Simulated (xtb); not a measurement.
Input for xtb:
```
$ xtb mol.xyz --gfn 2 --uhf 1 --opt vtight --json

# file mol.xyz
2

O     -0.05183539    -0.00417132     0.50733830
H      0.04203115     0.01450884    -0.47163361
```

**Question.** What does this run give for the total energy at the end of the optimisation, dipole moment?

**Answer.** 
```
Quantity                                           Result
-------------------------------------------  ------------
total energy at the end of the optimisation  -4.428375 Ha
dipole moment                                      2.07 D
```
